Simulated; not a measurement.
Reactions of CH$_{6}$S$_{2}$Si, SMILES `[SiH3]SCS`.

Calculated with an electronic-structure code (gas phase, PBE0-D4/def2-TZVP geometries, no zero-point term in ΔE). CCSD(T)/CBS adds triple-zeta CCSD(T) − MP2 to the extrapolated MP2 energy (def2 sets, frozen cores). This one scheme is used for every species. Functionals use def2-TZVPP. Elements past krypton have def2 core potentials. For Sn outer-core shells are correlated without core-valence functions, which leaves a few kJ/mol of doubt a bond. One conformer a species, not always the lowest. Close contacts that the SMILES don't draw, and that count in the energies: S···Al 2.54 Å in `[AlH2][O]CS`.

```
                                              reaction  CCSD(T)/CBS(def2) (eV)
                 `[SiH3]SCS` + H–F → `FCS[SiH3]` + H₂S                    0.41
`[SiH3]SCS` + `[OH][AlH2]` → `[AlH2][O]CS` + `[SiH3]S`                    0.19
`[SiH3]SCS` + `[OH][SnH3]` → `SC[O][SnH3]` + `[SiH3]S`                    0.19
                 `[SiH3]SCS` + NH₃ → `NCS[SiH3]` + H₂S                       ?
```

(1) Fill in the missing values. (Estimate.)

Largest T1 diagnostic: 0.014, for `SC[O][SnH3]`.

## Answers

(1) Computed: `[SiH3]SCS` + NH₃ → `NCS[SiH3]` + H₂S: +0.31 eV.

Wall times of runs on species here (2 to 11 atoms): PBE0-D4/def2-TZVPP single point (11 runs), 0.15 to 5.5 s each; PBE0-D4/def2-TZVP vibrational analysis (10 runs), 1.2 s to 3.9 min each. They ran on 2 to 4 threads of various AMD EPYC, Arm Neoverse and Intel Xeon processors (where recorded). Some hosts were shared, so the times are rough. The program was a development build.
